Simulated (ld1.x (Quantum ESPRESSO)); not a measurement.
## Pseudopotential generation for neptunium (Np): TM, PBEsol, non-relativistic.

neptunium (Np), norm-conserving Troullier–Martins (Kleinman–Bylander form), made with ld1.x (Quantum ESPRESSO) 7.5 (PBEsol, non-relativistic). Core [Xe] 4f14 5d10 6s2, reference 5f3 6p6 6d2 7s2 7p0. Waves: 7s (bound): rc 3.00 bohr; 6p (bound): rc 2.15 bohr; 5f (bound): rc 1.30 bohr; 6d (bound): rc 2.90 bohr. Local part: the d channel. Core correction: Bessel-smoothed model core inside 0.75 bohr.

Poles of the logarithmic derivatives, all-electron (AE) and pseudo (PS). s: poles at -2.8, 2.4 (AE) and -1.2, 2.0 (PS) Ry. p: poles at -1.7, 3.4 (AE) and -1.7, 2.2 (PS) Ry. d: poles at 0.3 (AE) and 0.3, 4.8 (PS) Ry. f: poles at -1.1, 2.9 (AE) and -1.1, 3.3 (PS) Ry. Test radius 3.23 bohr.

- Cutoffs needed: 140 Ry and 160 Ry (the cutoffs (Ry, on a coarse ladder) from which the occupation-weighted sum of valence levels, in a spherical-Bessel basis at the reference potential, stays within 10 and 1 mRy of its value at 400 Ry)
- Ghost test: ghost state, extra bound levels that the all-electron valence spectrum of the same l lacks: s at -16.7 eV; a true bound ghost makes a file unfit for plane-wave use (spherical-Bessel basis up to 400 Ry, 20 bohr box)
- Largest excitation error: -437 meV (all-electron minus pseudo) for 5f4 6p6 6d1 7s2 7p0, out of 7 test configurations

The run behind this took 5.9 s on one thread (processor not recorded).
